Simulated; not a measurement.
Consider the ligand exchange at the Si–N bond: `C[SiH2]N(C)C` + `OB(O)[TeH]` → `C[SiH2][Te]B(O)O` + `CNC`.

Calculated with an electronic-structure code (gas phase, PBE0-D4/def2-TZVP geometries, no zero-point term in ΔE). CCSD(T)/CBS is the MP2 limit (def2-TZVPP, def2-QZVPP) plus CCSD(T) − MP2 in def2-TZVPP, frozen cores. DFT in def2-TZVPP. B3LYP here is the variant with VWN-RPA as its local correlation; programs differ in this. Elements past krypton have def2 core potentials. For Te outer-core shells are correlated without core-valence functions, which leaves a few kJ/mol of doubt a bond. Each species was taken in one conformer, which may not be the lowest.

| level | ΔE (kJ/mol) |
| --- | --- |
| B3LYP | -21.0 |
| CCSD/def2-TZVPP | -19.4 |

What does CCSD(T)/CBS give? (An estimate is asked.)

The program gave: -25.6 kJ/mol. The listed levels differ from it by 4.6, 6.2 kJ/mol.

Largest T1 diagnostic among the species: 0.012.

CCSD(T)/CBS has its own doubt, a few kJ/mol and more with outer-core shells, so smaller differences from it don't rank the levels.

Wall-clock times of runs on species here: PBE0-D4/def2-TZVP vibrational analysis (3 runs), 67 to 93 s each. They ran on 2 threads of AMD EPYC 7R13 (where recorded), plus one NVIDIA H100 GPU for one of the runs. Some shared hosts and GPUs; development build.
